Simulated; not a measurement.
`[CH2]1[CH2][GeH2]1` and `C=[CH][GeH]1[CH2][CH2]1` differ in one atom or group.

PBE0-D4/def2-TZVP geometries, multiplicity 1. Each molecule was computed in one conformer, which needn't be the lowest.

Scalar relativity is left out up to krypton.

```csv
property,`[CH2]1[CH2][GeH2]1`
size of the dipole moment (PBE/def2-TZVPP) / D,0.19
HOMO energy (PBE0/def2-TZVPP) / eV,-6.44
HOMO–LUMO gap (ωB97M-V/def2-TZVPP) / eV,10.85
HOMO energy (ωB97M-V/def2-TZVPP) / eV,-8.56
LUMO energy (PBE0/def2-TZVPP) / eV,0.56
HOMO energy (B3LYP/def2-TZVPP) / eV,-6.24
```

Q: What does the change do to each property? (An estimate is asked.)

A: Computed: 
```json
{"property": "size of the dipole moment (PBE/def2-TZVPP) / D", "`C=[CH][GeH]1[CH2][CH2]1`": "0.41", "shift": "0.22"}
{"property": "HOMO energy (PBE0/def2-TZVPP) / eV", "`C=[CH][GeH]1[CH2][CH2]1`": "-6.18", "shift": "0.26"}
{"property": "HOMO–LUMO gap (ωB97M-V/def2-TZVPP) / eV", "`C=[CH][GeH]1[CH2][CH2]1`": "9.79", "shift": "-1.06"}
{"property": "HOMO energy (ωB97M-V/def2-TZVPP) / eV", "`C=[CH][GeH]1[CH2][CH2]1`": "-8.28", "shift": "0.28"}
{"property": "LUMO energy (PBE0/def2-TZVPP) / eV", "`C=[CH][GeH]1[CH2][CH2]1`": "-0.50", "shift": "-1.06"}
{"property": "HOMO energy (B3LYP/def2-TZVPP) / eV", "`C=[CH][GeH]1[CH2][CH2]1`": "-5.99", "shift": "0.25"}
```

With PBE0 the HOMO rises by 0.26 eV and the LUMO falls by 1.06 eV, so the gap narrows by about 1.32 eV. PBE moves the HOMO by 0.22 eV and ωB97M-V by 0.28 eV. Dipoles are sizes alone; their direction can turn.

B3LYP here is the variant with VWN-RPA as its local correlation; programs differ in this.

Positive LUMOs are unbound, so they and the gaps depend on the basis.

Wall times of runs on species here (9 to 13 atoms): PBE0-D4/def2-TZVPP single point (2 runs), 2.3 to 3.2 s each on 2 threads, plus one NVIDIA H100 GPU for one of the runs; PBE0-D4/def2-TZVP vibrational analysis, 2.1 min on 2 threads. They ran on AMD EPYC 7R13 or Arm Neoverse V1. The hosts and some GPUs were shared, and the program was a development build.
